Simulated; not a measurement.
Fr11+, configuration [Kr] 4d10 4f14 5s1 5p6 5d9 (not the ground configuration). All-electron calculation, scalar-relativistic Kohn-Sham, BLYP, spin-polarised, spherical densities, finite nucleus; open shells are filled with parallel spins first (spin-orbit coupling, left out, can overturn this in heavy ions); Fermi nuclear charge, rms radius 5.6951 fm. Program: a radial shooting solver on a logarithmic mesh with Libxc functionals.

Normalised radial functions P(r) = r R(r), r in bohr:

```
   r/bohr * 4f down (the largest magnitude, 1.66, reaches the edge; | marks zero)
 0.001717 *
 0.002254 *
 0.002958 *
 0.003883 *
 0.005097 *
  0.00669 *
 0.008781 *
  0.01153 *
  0.01513 *
  0.01986 *
  0.02607 *
  0.03421 |*
  0.04527 | *
  0.05942 |  *
  0.07799 |      *
   0.1024 |             *
   0.1344 |                       *
   0.1764 |                                    *
   0.2315 |                                                *
   0.3039 |                                                      *
   0.3989 |                                                  *
   0.5236 |                                     *
   0.6872 |                     *
    0.902 |         *
    1.184 |  *
    1.554 |*
     2.04 *
    2.677 *
```

4f down: eigenvalue -417.32 eV, 0 radial nodes, <r> = 0.395 bohr, 90 % of the charge inside 0.616 bohr.

Time and hardware: the run behind this needed 0.34 s (wall time) on one thread (processor not recorded).
